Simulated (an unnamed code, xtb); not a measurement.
One start, two levels: C3H12Si2 (intended: SMILES CC(C)([SiH3])[SiH3]), flat 2D drawing with 0.05 A of noise.

```xyz
17

C      1.1017     0.6234    -1.0490
C     -0.0230    -0.0405    -0.0266
C     -1.1400    -0.5856     1.1265
Si    -1.2626     1.2250    -0.5532
Si     1.2465    -1.1694     0.5175
H      1.8991     0.0739    -0.9630
H      0.3746     1.4764    -1.5542
H      1.8910     1.1039    -1.8016
H     -0.3826    -1.4989     1.5422
H     -1.9744    -0.0056     0.9117
H     -1.7494    -1.1481     1.8198
H     -2.2417     0.6823     0.4513
H     -0.4118     1.7205    -1.5791
H     -2.1504     2.0622    -0.9816
H      0.4058    -1.7927     1.4974
H      2.1706    -0.6279    -0.3476
H      2.2468    -2.0988     0.9896
```
Charge 0, spin multiplicity 1.

With GFN2-xTB in xtb 6.7.1 the first stationary point (minimum) lies 628.7 kcal/mol below the start; it rearranges (lost C1–C2, Si4–H12; formed C1–Si4, C2–H12), SMILES C[SiH2][C@@H](C)[SiH3]; point group C1.

### Question
What does PBE0/def2-TZVP, restricted as run in the unnamed code give from the same start?

### Answer
A different structure: the first stationary point (minimum) lies 594.0 kcal/mol below the start; the intended bonds are there; point group C2v.
Bond lengths (Å): C1–C2 1.536, C1–H6 1.096, C1–H7 1.094, C1–H8 1.096, C2–C3 1.536, C2–Si4 1.885, C2–Si5 1.885, C3–H9 1.094, C3–H10 1.096, C3–H11 1.096, Si4–H12 1.489, Si4–H13 1.489, Si4–H14 1.491, Si5–H15 1.489 (the first ones only); angles (°): C2–C1–H6 111.0, C2–C1–H7 112.4, C2–C1–H8 111.0, H6–C1–H7 107.5, H6–C1–H8 107.1, H7–C1–H8 107.5, C1–C2–C3 110.3, C1–C2–Si4 109.2, C1–C2–Si5 109.2, C3–C2–Si4 109.2, C3–C2–Si5 109.2, Si4–C2–Si5 109.8, C2–C3–H9 112.4, C2–C3–H10 111.0 (the first ones only).  Bonds are judged by distance (1.2 times the sum of covalent radii, 1.32 for bridging hydrogen, 1.5 where pieces are held stiffly; atoms across a flat four-ring of two O, N, S or halogen bridges, and doubly bridged s-block atoms, are not joined).
